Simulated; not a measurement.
No+, 101 electrons, occupied as [Rn] 5f14 7s1.

Method: Dirac Kohn-Sham, BLYP, spin-unpolarised, spherical densities, finite nucleus; Fermi nuclear charge, rms radius 5.9 fm (estimated from 0.836 A^(1/3) + 0.57 fm); computed with a radial shooting solver on a logarithmic mesh with Libxc functionals.

Energy parts (eV):
| part | energy |
|---|---|
| total | -1000316.42 |
| kinetic | 1306523.41 |
| electron-nucleus | -2658007.37 |
| Hartree | 367076.07 |
| exchange-correlation | -15908.53 |

Orbitals (lengths in bohr, moments of r in powers of bohr; r(max) is where P^2 peaks):
| orbital | occ. | eigenvalue (eV) | r(max) | <r^4> | <r^2> | <r> |
|---|---|---|---|---|---|---|
| 1s1/2 | 2 | -149485.6 | 0.006636 | 1.108e-07 | 0.0001930 | 0.01162 |
| 2s1/2 | 2 | -29084.73 | 0.04114 | 0.00001418 | 0.002789 | 0.04784 |
| 2p1/2 | 2 | -28199.97 | 0.02830 | 7.778e-06 | 0.001866 | 0.03804 |
| 2p3/2 | 4 | -21712.48 | 0.03864 | 0.00001798 | 0.003019 | 0.04973 |
| 3s1/2 | 2 | -7575.484 | 0.1170 | 0.0005041 | 0.01816 | 0.1253 |
| 3p1/2 | 2 | -7158.359 | 0.1074 | 0.0004170 | 0.01609 | 0.1168 |
| 3p3/2 | 4 | -5623.811 | 0.1276 | 0.0007647 | 0.02209 | 0.1377 |
| 3d3/2 | 4 | -4967.771 | 0.09729 | 0.0004707 | 0.01635 | 0.1180 |
| 3d5/2 | 6 | -4677.658 | 0.1025 | 0.0005549 | 0.01792 | 0.1240 |
| 4s1/2 | 2 | -2041.733 | 0.2591 | 0.009743 | 0.08252 | 0.2700 |
| 4p1/2 | 2 | -1845.305 | 0.2540 | 0.009626 | 0.08109 | 0.2666 |
| 4p3/2 | 4 | -1425.048 | 0.2920 | 0.01641 | 0.1064 | 0.3060 |
| 4d3/2 | 4 | -1115.554 | 0.2784 | 0.01623 | 0.1031 | 0.2991 |
| 4d5/2 | 6 | -1041.849 | 0.2888 | 0.01863 | 0.1107 | 0.3103 |
| 4f5/2 | 6 | -633.9354 | 0.2400 | 0.01690 | 0.09901 | 0.2921 |
| 4f7/2 | 8 | -613.2188 | 0.2444 | 0.01804 | 0.1025 | 0.2974 |
| 5s1/2 | 2 | -476.0843 | 0.5249 | 0.1556 | 0.3339 | 0.5462 |
| 5p1/2 | 2 | -393.6314 | 0.5342 | 0.1777 | 0.3538 | 0.5610 |
| 5p3/2 | 4 | -282.8373 | 0.6093 | 0.3085 | 0.4655 | 0.6438 |
| 5d3/2 | 4 | -162.3280 | 0.6421 | 0.4674 | 0.5579 | 0.7007 |
| 5d5/2 | 6 | -146.0807 | 0.6654 | 0.5493 | 0.6038 | 0.7288 |
| 5f5/2 | 6 | -13.7561 | 0.7777 | 4.211 | 1.336 | 1.037 |
| 5f7/2 | 8 | -11.4213 | 0.7951 | 5.470 | 1.475 | 1.083 |
| 6s1/2 | 2 | -70.1052 | 1.099 | 3.905 | 1.639 | 1.210 |
| 6p1/2 | 2 | -45.4743 | 1.188 | 6.407 | 2.053 | 1.349 |
| 6p3/2 | 4 | -28.9878 | 1.419 | 14.91 | 3.089 | 1.651 |
| 7s1/2 | 1 | -9.8681 | 2.943 | 260.2 | 13.09 | 3.410 |

The highest occupied level is 7s1/2 at -9.868 eV. For comparison, the ionisation energy in NIST's Atomic Spectra Database is 12.93 eV (theoretical). In exact Kohn-Sham theory the highest level is minus the ionisation energy, but local and semilocal functionals leave it too shallow, through self-interaction and a potential that decays too fast; potentials with the right tail come closer.

Beside tabulated values, note that spin-unpolarised runs miss the spin-polarisation part of the exchange energy of open shells.

Cost: the run behind this needed 0.22 s (wall time) on one thread (processor not recorded).
